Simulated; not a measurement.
Reactions of `FC=NC[SeH]`.

Calculated with an electronic-structure code (gas phase, PBE0-D4/def2-TZVP geometries, no zero-point term in ΔE). CBS: MP2 limit from def2 TZ/QZ plus the TZ coupled-cluster correction, frozen cores. This one scheme is used for every species, atoms too. For atomizations the MP2-based limit and the directly extrapolated one differ by several kJ/mol either way, and by 10 to 25 for some Ge, Se and Sn compounds, so smaller differences from it don't rank the levels. Double bonds are as drawn, so ΔE can hold a change between cis and trans. Functionals use def2-TZVPP. Open shells (•) are unrestricted, without spin–orbit coupling. Spin–orbit coupling would lower the free atoms: a little for C, F; clearly for Se. Bonds to Ga, Se are less sure, by a few kJ/mol each and by 10 to 20 or more in all where they break to atoms, as the def2 sets lack core-valence functions. Scalar relativity is left out up to krypton. Each species was taken in one conformer, which may not be the lowest.

| reaction | r2SCAN-D4 (kcal/mol) | CCSD/CBS(def2) (kcal/mol) |
| --- | --- | --- |
| `F/C=N\C[SeH]` + `[SiH3][SeH]` → `[SeH][SiH2][SeH]` + `C/N=C\F` | -27.7 | -27.4 |
| `F/C=N\C[SeH]` + H–F → `F/C=N\CF` + H₂Se | 4.5 | 8.2 |
| `F/C=N\C[SeH]` + `O[SiH2]PO` → `OP[SiH2][SeH]` + `OC/N=C\F` | 10.7 | 11.9 |
| `F/C=N\C[SeH]` + `[F][GaH][Cl]` → `[F][Ga]([Cl])[SeH]` + `C/N=C\F` | -35.2 | -35.1 |
| `F/C=N\C[SeH]` + `C#CSC` → `CSC#C[SeH]` + `C/N=C\F` | -5.5 | -2.4 |
| `F/C=N\C[SeH]` + `[F][AlH][F]` → `[F][Al]([F])[SeH]` + `C/N=C\F` | -39.4 | -39.0 |
| `F/C=N\C[SeH]` → 2 C• + F• + 4 H• + N• + Se• | 790.6 | 770.2 |
| `F/C=N\C[SeH]` + H₂ → `C=NC[SeH]` + H–F | -9.3 | -15.9 |
| `F/C=N\C[SeH]` + CH₃SH → `CSC[SeH]` + `N=CF` | -4.7 | -4.9 |
| `F/C=N\C[SeH]` + `N=CO` → `N=COC[SeH]` + `N=CF` | 10.0 | 9.7 |

(1) Give the CCSD(T)/CBS values in the same order. (An estimate is asked.)

Largest T1 diagnostic: 0.014, for `N=CO`.

Answers

(1) The program gave: -27.1, 9.2, 12.1, -34.7, -2.5, -38.4, 787.6, -15.0, -5.2, 9.7 kcal/mol.

Wall-clock times of runs on species here (2 to 10 atoms): PBE0-D4/def2-TZVPP single point (23 runs), 0.05 to 4.2 s each; r2SCAN-D4/def2-TZVPP single point (23 runs), 0.2 to 8.5 s each; PBE0-D4/def2-TZVP relaxation (23 runs), 0.15 s to 1.7 min each; CCSD(T)/def2-TZVPP single point (23 runs), 0.1 s to 4.3 min each; PBE0-D4/def2-TZVP vibrational analysis (21 runs), 0.15 s to 2.4 min each. They ran on 2 to 4 threads of various AMD EPYC, Arm Neoverse and Intel Xeon processors (where recorded). Some hosts were shared with other jobs. The program was a development build.
